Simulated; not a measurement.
Values are calculated unless marked as measured or tabulated.
Problem. These are the eigenvalues of the occupied orbitals of an atom or ion with whole-number occupations (hartree). Code: a radial shooting solver on a logarithmic mesh with Libxc functionals. Model: Dirac Kohn-Sham, PBE, spin-unpolarised, spherical densities, finite nucleus; Fermi nuclear charge, rms radius of each element as measured or else 0.836 A^(1/3) + 0.57 fm.

| orbital | eigenvalue |
|---|---|
| 1s1/2 | -6221.225 |
| 2s1/2 | -1237.504 |
| 2p1/2 | -1202.954 |
| 2p3/2 | -894.6102 |
| 3s1/2 | -328.0890 |
| 3p1/2 | -311.4738 |
| 3p3/2 | -237.7127 |
| 3d3/2 | -211.6577 |
| 3d5/2 | -198.3431 |
| 4s1/2 | -92.08694 |
| 4p1/2 | -84.10115 |
| 4p3/2 | -63.48309 |
| 4d3/2 | -50.99274 |
| 4d5/2 | -47.50621 |
| 4f5/2 | -31.06919 |
| 4f7/2 | -30.06420 |
| 5s1/2 | -23.68928 |
| 5p1/2 | -20.22710 |
| 5p3/2 | -14.56177 |
| 5d3/2 | -9.50931 |
| 5d5/2 | -8.68849 |
| 6s1/2 | -5.05634 |
| 6p1/2 | -3.90834 |
| 5f5/2 | -2.90022 |
| 6p3/2 | -2.87019 |
| 5f7/2 | -2.74949 |
| 6d3/2 | -1.58409 |

Which element is it, and in what charge state? The configuration may be excited. Open shells, if any, fill j = l - 1/2 first.

Solution. Z = 107, bohrium, charge +4: Bh4+ in [Rn] 5f14 6d3. The list shows which subshells hold electrons but not how many an open one holds; the 1s level, -6221.2 hartree, gives Z - s = 111.5 by -(Z - s)^2/2, which with screening and relativity narrows Z to a few neighbours, and the depths of the outer levels then fix element, charge and occupations together.

The calculation behind this took 0.19 s on one thread (processor not recorded).
